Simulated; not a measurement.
The numbers below are computed, except where a source is named.
Task: These are the eigenvalues of the occupied orbitals of an atom or ion with whole-number occupations (eV). Level of theory: Dirac Kohn-Sham, Slater X-alpha with alpha = 0.596, spin-unpolarised, spherical densities, point nucleus (a radial shooting solver on a logarithmic mesh with Libxc functionals).

1s1/2: -138751.7
2s1/2: -26652.51
2p1/2: -25744.90
2p3/2: -20205.17
3s1/2: -6882.105
3p1/2: -6472.480
3p3/2: -5172.374
3d3/2: -4547.274
3d5/2: -4296.007
4s1/2: -1829.862
4p1/2: -1642.327
4p3/2: -1291.149
4d3/2: -1000.240
4d5/2: -937.7488
4f5/2: -554.2369
4f7/2: -537.0299
5s1/2: -427.1569
5p1/2: -350.5295
5p3/2: -259.9020
5d3/2: -149.3180
5d5/2: -135.9570
6s1/2: -69.7294
6p1/2: -47.3039
6p3/2: -33.6277
5f5/2: -16.9079
5f7/2: -15.1695

Which element is it, and in what charge state? The configuration may be excited. Open shells, if any, fill j = l - 1/2 first.

Result: Z = 99, einsteinium, charge +2: Es2+ in [Rn] 5f11. The list shows which subshells hold electrons but not how many an open one holds; the 1s level, -5099 hartree, gives Z - s = 101.0 by -(Z - s)^2/2, which with screening and relativity narrows Z to a few neighbours, and the depths of the outer levels then fix element, charge and occupations together.

The run behind this needed 0.29 s on one thread (processor not recorded).
